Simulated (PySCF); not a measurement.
B(NCO)(OH)2 (CH₂BNO₃), SMILES O=C=NB(O)O. Atoms are numbered in the order given.

```xyz
8

B      0.0000     0.0000    -1.0277
N      0.0000     0.0000     0.4265
C      0.0000     0.0000     1.6215
O      0.0000     0.0000     2.7918
O      0.0000    -1.1652    -1.7250
H      0.0000    -1.9400    -1.1549
O      0.0000     1.1652    -1.7250
H      0.0000     1.9400    -1.1549
```

Coordinates come from a ωB97X-D3(BJ)/def2-SVP optimisation. This is a generated structure with no PubChem entry under its InChIKey; it may be hypothetical. Other conformers were not sampled.

Level of theory: PySCF with ωB97X/def2-TZVP.

ESP charges are fitted to the potential on shells at 1.4 to 2.0 van der Waals radii. Atomic charges (e):

```
atom  Löwdin  meta-Löwdin  Mulliken  ESP fit
----  ------  -----------  --------  -------
B1     -0.98         0.53      0.37     0.85
N2      0.26        -0.36     -0.37    -0.72
C3     -0.30         0.52      0.42     0.72
O4      0.18        -0.37     -0.27    -0.41
O5      0.20        -0.52     -0.41    -0.64
H6      0.22         0.36      0.34     0.42
O7      0.20        -0.52     -0.41    -0.64
H8      0.22         0.36      0.34     0.42
```

**Question.** Give the Mayer and Wiberg (Löwdin basis) orders of the bonds. (An estimate is asked for; the answer gives what the named calculation found.)

**Answer.** 
| bond | Mayer | Wiberg |
|---|---|---|
| B1–N2 | 1.01 | 1.38 |
| N2–C3 | 2.16 | 2.40 |
| C3–O4 | 2.06 | 2.84 |
| B1–O5 | 1.36 | 1.99 |
| O5–H6 | 0.87 | 0.94 |
| B1–O7 | 1.36 | 1.99 |
| O7–H8 | 0.87 | 0.94 |
